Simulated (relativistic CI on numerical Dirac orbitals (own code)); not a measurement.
Forbidden lines of Sg⁶⁵⁺

Method of calculation: Dirac-Coulomb-Breit CI, KLI orbitals optimised for each configuration, model QED, unscaled Slater integrals (own radial code, finite nucleus).

Configuration list (outside the closed core [Ar] 3d10): 4s2 4p6 4d5, 4s2 4p6 4d4 4f, 4s2 4p5 4d6, 4s2 4p5 4d5 4f, 4s 4p6 4d6, 4s 4p6 4d5 4f, 4s2 4p6 4d3 4f 5s, 4s2 4p6 4d4 5s, 4s2 4p6 4d4 5p, 4s2 4p6 4d4 5d, 4s2 4p5 4d5 5s, 4s2 4p6 4d4 5f, 4s2 4p6 4d3 5s 5p, 4s2 4p6 4d4 5g, 4p6 4d6 4f, 4s 4p6 4d4 4f 5s, 4s2 4p6 4d4 6s, 4p6 4d7, 4p5 4d8, 4p5 4d7 4f, 4s2 4p6 4d3 5s2, 4s2 4p6 4d2 4f 5s2, 4s2 4p5 4d3 4f 5s2, 4s 4p6 4d3 4f 5s2. Double excitations out of closed p, d and f shells are left out; levels of such configurations are missing from the list, as are those of other unlisted configurations, and high levels can miss mixing partners. These lack a partner that the ground configuration has and come out too high: 4s2 4p5 4d5 5s.

| λ vac (nm) | Lower | Upper | Type | A (s⁻¹) | log gf |
| --- | --- | --- | --- | --- | --- |
| 9.6066 | 4s2 4p6 4d5 6S_5/2 [2] | 4s2 4p6 4d5 4P_3/2 [18] | M1 | 7.77e+06 | -4.37 |
| 9.6392 | 4s2 4p6 4d5 4G_7/2 [3] | 4s2 4p6 4d5 4F_5/2 [22] | M1 | 6.20e+06 | -4.29 |
| 9.6458 | 4s2 4p6 4d5 2F_7/2 [8] | 4s2 4p6 4d5 2G_9/2 [25] | M1 | 4.41e+06 | -4.21 |
| 9.6463 | 4s2 4p6 4d5 2G_9/2 [6] | 4s2 4p6 4d5 2G_7/2 [24] | M1 | 4.03e+06 | -4.35 |
| 9.8702 | 4s2 4p6 4d5 4G_11/2 [13] | 4s2 4p6 4d5 2H_11/2 [31] | M1 | 1.42e+07 | -3.60 |
| 9.8706 | 4s2 4p6 4d5 4G_7/2 [3] | 4s2 4p6 4d5 2H_9/2 [19] | M1 | 2.85e+06 | -4.38 |
| 9.9327 | 4s2 4p6 4d5 4D_7/2 [12] | 4s2 4p6 4d5 2F_7/2 [30] | M1 | 8.92e+06 | -3.98 |
| 9.9472 | 4s2 4p6 4d5 2H_11/2 [4] | 4s2 4p6 4d5 2H_9/2 [19] | M1 | 3.65e+06 | -4.27 |
| 9.9685 | 4s2 4p6 4d5 6S_5/2 [11] | 4s2 4p6 4d5 4P_5/2 [29] | M1 | 3.57e+07 | -3.50 |
| 9.9799 | 4s2 4p6 4d5 4G_9/2 [14] | 4s2 4p6 4d5 2H_11/2 [31] | M1 | 4.47e+06 | -4.10 |
| 10.065 | 4s2 4p6 4d5 4G_9/2 [14] | 4s2 4p6 4d5 2F_7/2 [30] | M1 | 1.07e+07 | -3.89 |
| 10.164 | 4s2 4p6 4d5 6S_5/2 [2] | 4s2 4p6 4d5 4D_7/2 [12] | M1 | 5.10e+06 | -4.20 |
| 10.211 | 4s2 4p6 4d5 4G_7/2 [3] | 4s2 4p6 4d5 2F_5/2 [17] | M1 | 6.40e+06 | -4.22 |
| 10.272 | 4s2 4p6 4d5 2G_9/2 [6] | 4s2 4p6 4d5 2H_9/2 [19] | M1 | 1.13e+07 | -3.75 |
| 10.338 | 4s2 4p6 4d5 4D_3/2 [5] | 4s2 4p6 4d5 4P_3/2 [18] | M1 | 1.57e+07 | -4.00 |
| 10.346 | 4s2 4p6 4d5 4P_3/2 [18] | 4s2 4p6 4d5 4D_3/2 [32] | M1 | 1.67e+07 | -3.97 |
| 10.492 | 4s2 4p6 4d5 2D_5/2 [1] | 4s2 4p6 4d5 4D_3/2 [5] | M1 | 1.68e+07 | -3.95 |
| 10.492 | 4s2 4p6 4d5 2F_7/2 [8] | 4s2 4p6 4d5 4F_5/2 [22] | M1 | 6.96e+06 | -4.16 |
| 10.493 | 4s2 4p6 4d5 4D_7/2 [12] | 4s2 4p6 4d5 4P_5/2 [29] | M1 | 7.89e+06 | -4.11 |
| 10.497 | 4s2 4p6 4d5 4D_3/2 [5] | 4s2 4p6 4d5 4D_1/2 [16] | M1 | 1.79e+07 | -4.23 |
| 10.555 | 4s2 4p6 4d5 2H_11/2 [4] | 4s2 4p6 4d5 2I_13/2 [15] | M1 | 2.64e+06 | -4.21 |
| 10.640 | 4s2 4p6 4d5 2D_5/2 [1] | 4s2 4p6 4d5 4G_7/2 [3] | M1 | 8.30e+06 | -3.95 |
| 10.675 | 4s2 4p6 4d5 4G_7/2 [3] | 4s2 4p6 4d5 4G_9/2 [14] | M1 | 7.17e+06 | -3.91 |
| 10.710 | 4s2 4p6 4d5 6S_5/2 [2] | 4s2 4p6 4d5 6S_5/2 [11] | M1 | 3.14e+07 | -3.49 |
| 10.764 | 4s2 4p6 4d5 2H_11/2 [4] | 4s2 4p6 4d5 4G_9/2 [14] | M1 | 4.58e+06 | -4.10 |
| 10.828 | 4s2 4p6 4d5 4G_7/2 [3] | 4s2 4p6 4d5 4D_7/2 [12] | M1 | 7.38e+06 | -3.98 |
| 10.895 | 4s2 4p6 4d5 2H_11/2 [4] | 4s2 4p6 4d5 4G_11/2 [13] | M1 | 1.18e+07 | -3.60 |
| 10.940 | 4s2 4p6 4d5 2D_5/2 [7] | 4s2 4p6 4d5 2F_5/2 [17] | M1 | 6.50e+06 | -4.15 |
| 11.313 | 4s2 4p6 4d5 2G_9/2 [6] | 4s2 4p6 4d5 4D_7/2 [12] | M1 | 4.62e+06 | -4.15 |
| 11.370 | 4s2 4p6 4d5 2D_5/2 [1] | 4s2 4p6 4d5 6S_5/2 [2] | M1 | 1.93e+07 | -3.65 |

Terms are leading LS components. Brackets give the number of a level in order of energy, since labels repeat. The list gives strong lines, with weight on those to low levels, among the lowest 400 of 10805 levels, so that lines to higher ones, which can be the strongest, are missing. Levels whose partners in the same complex of configurations lie outside the list can be far off, and so can their lines. Rates are taken at the computed energies, electric ones in the length gauge.

At this charge energies of transitions that change n are usually good to better than 1 %, and those within a shell (Δn = 0) to a few per cent.

LS names give the leading component of a level, which can be under half, so a name can repeat, a term be missing and a line seem to break the LS rules.

Cost: the run behind this took 9.2 s on one thread of AMD EPYC 9R14 (Zen 4). The host was shared with other jobs, which can slow a run.
